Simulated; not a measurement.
GaCl2(CCH) (C₂HCl₂Ga). Total charge 0; singlet. Geometry r2SCAN-D4/def2-SVP; atoms count from 1.

Cartesian coordinates in Å:
```
Ga -0.763 0.256 0.827
Cl -0.142 0.873 2.767
Cl -2.862 0.141 0.496
C 0.479 -0.164 -0.523
C 1.288 -0.434 -1.398
H 2.000 -0.672 -2.169
```

(1) Estimate the Mulliken populations from the PBE0/def2-TZVP orbitals of the program.

(2) And the Mayer bond orders between heavy atoms (over 0.3)?

Results:

(1) 
```tsv
atom	charge (e)
Ga1	0.63
Cl2	-0.24
Cl3	-0.24
C4	-0.18
C5	-0.16
H6	0.19
```
Mulliken values depend strongly on the basis.

(2) Ga1–Cl2 1.14 (2.13 Å); Ga1–Cl3 1.14 (2.13 Å); Ga1–C4 1.04 (1.88 Å); C4–C5 2.64 (1.22 Å).
